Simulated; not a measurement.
Reaction (substitution at a C–B bond): `BC([SiH3])OC` + NH₃ → `COC(N)[SiH3]` + BH₃

Computed with an electronic-structure code on PBE0-D4/def2-TZVP structures; ΔE is electronic, products minus reactants. CCSD(T)/CBS is the MP2 limit (def2-TZVPP, def2-QZVPP) plus CCSD(T) − MP2 in def2-TZVPP, frozen cores. This one scheme is used for every species. Functionals use def2-TZVPP. Each species was taken in one conformer, which may not be the lowest.

`BC([SiH3])OC`:

Cartesian coordinates in Å:
```
B -0.552 0.381 -1.812
C -0.102 -0.330 -0.555
Si 0.879 1.303 -0.029
O -1.064 -0.690 0.393
C -0.547 -1.392 1.492
H -1.644 0.853 -1.915
H 0.276 0.560 -2.662
H 0.694 -1.078 -0.666
H 0.724 1.426 1.441
H 0.292 2.518 -0.657
H 2.309 1.202 -0.407
H 0.176 -0.790 2.059
H -1.386 -1.640 2.142
H -0.054 -2.321 1.175
```

NH₃:

```xyz
4

N     0.235    0.155   -0.011
H    -0.304    0.225   -0.866
H     0.440   -0.826    0.131
H    -0.371    0.446    0.746
```

`COC(N)[SiH3]`:

Z-matrix (Å, degrees):
```
C
O 1 1.409
H 1 1.099 2 110.8
H 1 1.090 2 107.1 3 118.8
H 1 1.094 2 111.3 3 -121.3
C 2 1.408 1 113.6 3 62.7
Si 6 1.903 2 105.8 1 -171.0
N 6 1.447 2 111.7 1 64.5
H 6 1.103 2 109.4 1 -53.3
H 7 1.488 6 108.0 2 -69.2
H 7 1.489 6 108.1 2 173.6
H 7 1.486 6 112.9 2 52.6
H 8 1.011 6 113.4 2 86.9
H 8 1.009 6 112.9 2 -147.6
```

BH₃:

Z-matrix (Å, degrees):
```
B
H 1 1.193
H 1 1.193 2 120.0
H 1 1.193 2 120.0 3 180.0
```

```
       species  PBE0 energy (Eh)
`BC([SiH3])OC`        -470.87663
           NH₃         -56.51575
`COC(N)[SiH3]`        -500.79335
           BH₃         -26.56631
```

**Question.** Work out ΔE.

**Answer.** ΔE = (-500.79335) + (-26.56631) − (-470.87663) − (-56.51575) = 0.03272 Eh = +0.89 eV. CCSD(T)/CBS gives +0.81 eV.

Largest T1 diagnostic among the species: 0.013.

In def2-TZVPP, CCSD(T) changes the Hartree–Fock value by +0.31 eV (the triples alone add +0.05 eV) and MP2 changes it by +0.33 eV. From PBE to PBE0 (25 % exact exchange), in def2-TZVPP and without D4, ΔE moves by −0.07 eV.

Wall times of runs on species here (4 to 14 atoms): PBE0-D4/def2-TZVPP single point (4 runs), 0.45 to 3.9 s each on 2 to 4 threads; PBE0-D4/def2-TZVP vibrational analysis (2 runs), 3.5 to 7.5 s each on 2 threads; CCSD(T)/def2-QZVPP single point (2 runs), 4.6 to 10 s each on 2 threads; PBE0-D4/def2-TZVP relaxation (4 runs), 2 to 51 s each on 2 to 4 threads; MP2/def2-QZVPP single point (2 runs), 35 to 37 s each on 4 threads; CCSD(T)/def2-TZVPP single point (4 runs), 0.85 s to 5.7 min each on 2 to 4 threads. They ran on AMD EPYC 7R13 or Arm Neoverse V1 (where recorded). Some hosts were shared, and the program was a development build.
